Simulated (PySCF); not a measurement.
The scaffold ethynyl-X carries different groups X. Isolated molecules, 0 K electronic values unless said otherwise. One relaxed conformer stands for each flexible species; it need not be the lowest. Strings in code marks are SMILES.

Method: ωB97X-D3(BJ)/def2-TZVP // B3LYP-D3(BJ)/def2-TZVP (PySCF). All candidates: neutral, multiplicity 1. Excitations are Tamm–Dancoff values on a coarser integration grid. The basis has no diffuse functions, so Rydberg states are missing or too high.

```yaml
HOMO: -9.48 eV
HOMO–LUMO gap: 10.91 eV
T1 excitation (TDA): 4.62 eV
```

Q: Say which member has these values.
A) `C#CC=O`
B) `C#C[S@@](C)=O`
C) `BC#C`
D) `C#COC`

A: B, `C#C[S@@](C)=O`. The others give `C#CC=O`: -10.82 eV, 10.87 eV, 3.39 eV; `C#COC`: -9.46 eV, 12.53 eV, 5.92 eV; `BC#C`: -10.52 eV, 10.28 eV, 3.77 eV
